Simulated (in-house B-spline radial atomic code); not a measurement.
Atomic self-consistent-field run: the francium ion Fr²⁺. Computed with an all-electron radial atomic-structure program (B-spline basis): scalar-relativistic (X2C) HSE06, spin-polarised, spherical fractional occupations, Fermi nucleus of rms radius 5.6951 fm.

Command:
```bash
python run_scf.py task.json out
```
Settings (nuclear radius in fm, mass in u):
```
Z                87
configuration    [Xe] 4f14 5d10 6s2 6p5
hamiltonian      x2c
method           hse06
spin_polarised   True
nucleus          fermi
rms_radius       5.6951
atomic_mass      223.01973
speed_of_light   137.035999084
```

Output (hartree, bohr):
```
 radial grid: 80 intervals, B-splines of order 8, outer radius 60 bohr

 iter        energy (Eh)    residual
    1      -24261.806708    1.14e+00
    2      -24263.583739    9.92e-02
    3      -24263.788224    3.30e-02
    4      -24263.806666    1.43e-02
    5      -24263.808557    2.83e-03
    6      -24263.808827    7.36e-04
    7      -24263.808839    5.04e-05
    8      -24263.808839    1.91e-05
    9      -24263.808839    1.36e-06
   10      -24263.808839    1.49e-07

 total energy                    -24263.80884
 kinetic                           28925.6570
 electron-nucleus                 -61928.0008
 Hartree                            9176.3948
 exact exchange                     -106.5907
 exchange-correlation               -331.2692

 orbital      occ     eigenvalue          <r>       <r^2>       <1/r>       r_max
 1s up      1.000     -3716.3897    0.0138933 0.000276296     126.646    0.007906
 1s down    1.000     -3716.3883    0.0138933 0.000276295     126.646    0.007906
 2s up      1.000      -681.7355     0.061246  0.00451429     30.0711     0.05231
 2s down    1.000      -681.7349     0.061246  0.00451429     30.0711     0.05231
 2p up      3.000      -580.2056    0.0564303  0.00391667     22.9923     0.04347
 2p down    3.000      -580.2044    0.0564303  0.00391667     22.9923     0.04347
 3s up      1.000      -169.3789     0.159772   0.0293644     10.6961      0.1484
 3s down    1.000      -169.3780     0.159772   0.0293644     10.6961      0.1484
 3p up      3.000      -140.5003     0.162383   0.0307094     8.84653      0.1492
 3p down    3.000      -140.4991     0.162384   0.0307096     8.84649      0.1492
 3d up      5.000      -111.5495     0.148357   0.0257522     8.07638       0.122
 3d down    5.000      -111.5487     0.148357   0.0257522     8.07639       0.122
 4s up      1.000       -41.8335     0.350055    0.138433      4.4779      0.3322
 4s down    1.000       -41.8317     0.350056    0.138433     4.47783      0.3322
 4p up      3.000       -32.2790     0.373468    0.158577     3.81516      0.3512
 4p down    3.000       -32.2770     0.373469    0.158577     3.81509      0.3512
 4d up      5.000       -21.4184     0.391147    0.176342     3.39222      0.3566
 4d down    5.000       -21.4169     0.391134    0.176329     3.39231      0.3566
 5s up      1.000        -8.9711     0.752467    0.633112     1.89556      0.7063
 5s down    1.000        -8.9660      0.75258     0.63328     1.89514      0.7064
 5p up      3.000        -6.1087     0.846029     0.80411     1.60085      0.7815
 5p down    3.000        -6.1039     0.846025    0.803969     1.60054      0.7817
 4f up      7.000        -9.8350     0.397165    0.186255     3.01766      0.3148
 4f down    7.000        -9.8336     0.397143    0.186233     3.01779      0.3148
 5d up      5.000        -2.8062      1.03369     1.21939     1.27249      0.9076
 5d down    5.000        -2.8000      1.03127     1.21282     1.27493      0.9073
 6s up      1.000        -1.6882      1.74982     3.42188    0.752271       1.583
 6s down    1.000        -1.6470      1.74511     3.40638    0.756009       1.577
 6p up      3.000        -1.0387      2.13918      5.1339    0.596856       1.897
 6p down    2.000        -0.9870      2.15563     5.22269    0.592833       1.902
```

Run time, properties included: 2.7 s on 1 thread of Intel(R) Xeon(R) Platinum 8375C CPU @ 2.90GHz (shared host).

Caution: exact exchange at fractional occupations of open shells leaves self-interaction of up to several eV.

One-electron X2C: radii and densities carry no picture-change correction, so inner-shell <1/r> comes out high (for 1s by about 2 % at Z = 33, 5 % at 54, 10 % at 75, 30 % at 118) and <r> low.
